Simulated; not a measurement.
Starting geometry of a relaxation: Ga(Me)2 (intended: SMILES [CH3][Ga][CH3]), positions of Ga1 and C2 exchanged.

```xyz
9

Ga     1.4330     0.2013    -1.1580
C      0.7241    -0.1093     0.8613
H      2.1474    -0.5686    -1.4573
H      1.9087     1.1757    -1.2726
H      0.5686     0.1543    -1.8249
C     -1.4110    -0.1989     1.1818
H     -1.8133    -1.0682     0.6537
H     -1.8849     0.6995     0.7769
H     -1.6727    -0.2857     2.2392
```
Charge 0, spin multiplicity 2.

Level of theory: B3LYP (VWN5)/def2-TZVP, unrestricted.

After 36 energy evaluations the energy has fallen by 389.3 kcal/mol and it rearranges, SMILES C[CH][GaH2]. Against the start: No longer counted as bonds: Ga1–H4 (1.09 → 2.65 Å). Newly counted as bonds: C2–H4 (2.76 → 1.09 Å), C2–C6 (2.16 → 1.49 Å). The end point (Cs): minimum.

Final geometry:
Bond lengths (Å): Ga1–C2 1.945, Ga1–H3 1.570, Ga1–H5 1.573, C2–H4 1.089, C2–C6 1.490, C6–H7 1.091, C6–H8 1.099, C6–H9 1.099; angles (°): C2–Ga1–H3 119.8, C2–Ga1–H5 118.4, H3–Ga1–H5 121.7, Ga1–C2–H4 119.2, Ga1–C2–C6 126.6, H4–C2–C6 114.2, C2–C6–H7 113.2, C2–C6–H8 111.1, C2–C6–H9 111.1, H7–C6–H8 107.9, H7–C6–H9 107.9, H8–C6–H9 105.3.

Another start of this set ends 25.3 kcal/mol lower at this level (the intended structure, SMILES [CH3][Ga][CH3]; Cs). At the end point <S²> = 0.75. Bonds are judged by distance (1.2 times the sum of covalent radii, 1.32 for bridging hydrogen, 1.5 where pieces are held stiffly; atoms across a flat four-ring of two O, N, S or halogen bridges, and doubly bridged s-block atoms, are not joined).
